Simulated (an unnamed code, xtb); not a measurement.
One start relaxed at several levels (xtb for GFN2-xTB, else the unnamed code in def2-TZVPD; correlated levels with the program's default frozen cores; the unnamed code runs restricted): H3S2Si (charge -1), drawn as [SiH2-]SS.

```xyz
6

S      1.0031    -0.3029    -1.1479
Si     0.1626    -1.1944     0.6151
S      0.2941     1.6299    -0.6085
H      0.7539    -0.5751     1.8108
H     -1.2938    -0.9909     0.6233
H     -0.9199     1.4332    -1.2928
```
Charge -1, spin multiplicity 1.

MP2 started from a stationary point reached with PBE-D3(BJ)/def2-TZVPD. Bonds are judged by distance (1.2 times the sum of covalent radii, 1.32 for bridging hydrogen, 1.5 where pieces are held stiffly; atoms across a flat four-ring of two O, N, S or halogen bridges, and doubly bridged s-block atoms, are not joined).

| level | first stationary point | lowering from it (kcal/mol) | final structure | point group | S–S bonds (Å) | S–Si bonds (Å) | Si–H bonds (Å) | lowest mode (cm⁻¹) | rough cost (core-s, shared machine) |
|---|---|---|---|---|---|---|---|---|---|
| GFN2-xTB | minimum | 0.0 | [S-][SiH2]S | Cs | - | 2.020 to 2.227 | 1.466 | 78 | - |
| PBE-D3(BJ) | minimum | 0.0 | same bonds | C1 | 2.274 | 2.127 | 1.531 to 1.532 | 106 | 100 |
| MP2 | minimum | 0.0 | same bonds | C1 | 2.111 | 2.213 | 1.520 to 1.523 | 121 | 400 (from a pre-relaxed start) |

PBE-D3(BJ): Another start of this set ends 45.7 kcal/mol lower at this level ([S-][SiH2]S; Cs).
MP2: Another start of this set ends 58.2 kcal/mol lower at this level ([S-][SiH2]S; Cs).
